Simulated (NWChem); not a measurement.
Molecule: InNH3Cl3; SMILES of its parts N.[Cl][In]([Cl])[Cl]

```xyz
8

In     0.0000     0.0000     0.0676
Cl     0.6162    -2.2460     0.3933
Cl    -2.2532     0.5893     0.3933
Cl     1.6370     1.6567     0.3933
N      0.0000     0.0000    -2.2302
H      0.6731     0.6806    -2.5863
H     -0.9260     0.2426    -2.5863
H      0.2529    -0.9232    -2.5863
```
Atoms are numbered in this order, from 1.

Computed with NWChem. All runs use the structure optimised with PBE0/def2-SVP. No frequency run checked for a minimum. def2 effective core potentials on In; no spin-orbit coupling.

For level PBE0/STO-3G (all-electron, non-relativistic):

| Property | Result |
|---|---|
| highest occupied level (eV) | -5.83 |
| orbital gap (eV) | 8.20 |
| dipole (D) | 7.17 |

### Question
Estimate the same quantities for level PBE0/def2-SVP (core potentials).

### Answer
The highest occupied level (eV) is -8.45 and the orbital gap (eV) is 6.83. The dipole (D) is 6.18.
